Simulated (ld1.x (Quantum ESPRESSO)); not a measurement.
Results of a calculation; reference values are marked as such.
## Pseudopotentials across the periodic table

Generated with ld1.x 7.5 (TM, RRKJ, ultrasoft, PAW), atompaw 4.2 or ONCVPSP 4.0.1. The cutoff is in Ry: for ld1.x and atompaw files where the sum of valence levels is converged to 10 mRy in a Bessel basis, for ONCV files where the hardest occupied wave has 1 mHa per electron of residual kinetic energy. The error is the largest all-electron minus pseudo excitation energy over each file’s own test configurations (ionisations up to +4, promotions, holes and added fractions of an electron), all of which were solved. The labels leave out finer settings (local radius, basis sizes, second energies), which also bear on the numbers. Spin-polarised tests are not counted. The rows are a selection from randomly drawn settings: files with unsolved tests, undetermined cutoffs or missed reference levels are left out.

A true bound ghost makes a file unfit for plane-wave use even where its test errors are small: the radial tests pick states by their node count and pass the ghost by.

```tsv
element	potential	cutoff (Ry)	largest error (meV)	bound ghosts
F	TM, BP86, non-relativistic, rc 0.80/1.65/1.70 (spd), local smoothed, core correction no, reference 2s2 2p5	100	+1480	none
Si	TM, PBE, scalar-relativistic, rc 1.90/1.90/1.60 (spd), local p, core correction yes, reference 3s1.5 3p2.5	12	+9.9	none
Si	TM, LDA (PZ), non-relativistic, rc 1.30/1.65/1.45 (spd), local smoothed, core correction no, reference 3s2 3p1.5	40	+527	none
Pd	RRKJ, PBE, scalar-relativistic, rc 2.35/3.25/1.15 (spd), local s, core correction yes, reference 4d9.5 5s0 5p0	110	-2560	none
Cd	TM, PW91, scalar-relativistic, rc 2.10/3.15/2.75 (spd), local smoothed, core correction yes, reference 5s1 5p1	8	-98	d
Po	PAW, PBE, scalar-relativistic, rc 2.15/2.20/1.85 (spd), local smoothed, core correction yes, reference 5d10 6s2 6p4	35	+47	none
```

(1) Fill in the row for S: TM semilocal, LDA (PZ), scalar-relativistic, rc 1.50/1.40 (sp), local s, core correction no, reference 3s2 3p4.

(2) Fill in the row for Se: ultrasoft, PBE, scalar-relativistic, rc 1.60/2.00 (sp), local smoothed, core correction yes, reference 4s2 4p4.

Answers

(1) cutoff 40 Ry, largest error +359 meV, bound ghosts: none.

(2) cutoff 15 Ry, largest error -224 meV, bound ghosts: none.

Timing: 8 timed runs behind this took 0.71 to 3.6 s of wall time each (median 1.2 s), on one thread (processor not recorded).
